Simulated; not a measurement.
The input:
Input:
```yaml
crystal:
  periodic: [false, false, false]
  atoms:
    - {symbol: B, position_ang: [0.38232487, 0.09154277, -0.52579513]}
    - {symbol: H, position_ang: [-0.18568460, -0.02370094, 0.44361092]}
basis:
  gaussian:
    orbitals: def2-SVP
hamiltonian:
  xc: pbe
total_charge: -1
magnetization: {spin_polarized: true, initial_magnetization: 1}
relax: {}
```

Question: What does this run give for the Mulliken (on the basis functions themselves) charges in atom order, number of basis functions, <S^2>, total energy at the end of the optimisation?

Answer: 
The Mulliken (on the basis functions themselves) charges in atom order is B1 -0.83, H2 -0.17. The number of basis functions is 19 and the <S^2> comes out as 0.784. The total energy at the end of the optimisation comes out as -25.203318 Ha.

A gas-phase anion may not be bound at this level; its values then depend on the basis.
